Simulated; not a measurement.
Reactions of C$_{3}$H$_{8}$BCl (`CB(C)CCl`).

Gas-phase electronic energies from the program, PBE0-D4/def2-TZVP geometries. CCSD(T)/CBS adds triple-zeta CCSD(T) − MP2 to the extrapolated MP2 energy (def2 sets, frozen cores). This one scheme is used for every species. DFT in def2-TZVPP. Elements past krypton have def2 core potentials. For Ge, I, Se, Sn, Zr outer-core shells are correlated without core-valence functions, which leaves a few kJ/mol of doubt a bond. Scalar relativity is left out up to krypton. One conformer a species, not always the lowest. Close contacts that the SMILES don't draw, and that count in the energies: Cl···B 2.32 Å in `CB([SiH3])CCl`; Cl···Al 2.56 Å in `[AlH2][SiH]([SiH3])CCl`.

```csv
reaction,B2PLYP (kJ/mol),CCSD(T)/CBS(def2) (kJ/mol)
`CB(C)CCl` + `[SiH3][Se][GeH3]` → `CB([SiH3])CCl` + `C[Se][GeH3]`,138,139
`CB(C)CCl` + `C#C[Si](Cl)(Cl)C#C` → `C#CB(C)CCl` + `C#C[Si](C)(Cl)Cl`,-28,-26
`CB(C)CCl` + HCl → `CB(C)Cl` + `CCl`,-102,-96
`CB(C)CCl` + `CI` → `ClCCI` + `CBC`,38,38
`CB(C)CCl` + H₂O → `CB(C)CO` + HCl,33,40
`CB(C)CCl` + CH₃NH₂ → `CNB(C)C` + `CCl`,-135,-131
`CB(C)CCl` + `[SiH3][S][SnH3]` → `CB([SiH3])CCl` + `C[S][SnH3]`,147,147
`CB(C)CCl` + `[AlH2][SiH2][SiH3]` → `[AlH2][SiH]([SiH3])CCl` + `CBC`,6,3
`CB(C)CCl` + `CCOCN` → `CB(C)N` + `CCOCCCl`,-142,-141
`CB(C)CCl` + `[NH2][Zr]([F])([F])[F]` → `CB(F)CCl` + `[CH3][Zr]([NH2])([F])[F]`,78,76
```

Largest T1 diagnostic: 0.017, for `[NH2][Zr]([F])([F])[F]`.

Wall-clock times of runs on species here (2 to 15 atoms): PBE0-D4/def2-TZVPP single point (27 runs), 0.2 to 7 s each on 2 to 4 threads, plus one NVIDIA H100 GPU for one of the runs; CCSD(T)/def2-TZVPP single point (27 runs), 0.25 s to 15 min each on 2 to 4 threads, plus one NVIDIA H100 GPU for 2 of the runs. They ran on various AMD EPYC, Arm Neoverse and Intel Xeon processors (where recorded). Some hosts and some GPUs were shared, and the program was a development build.
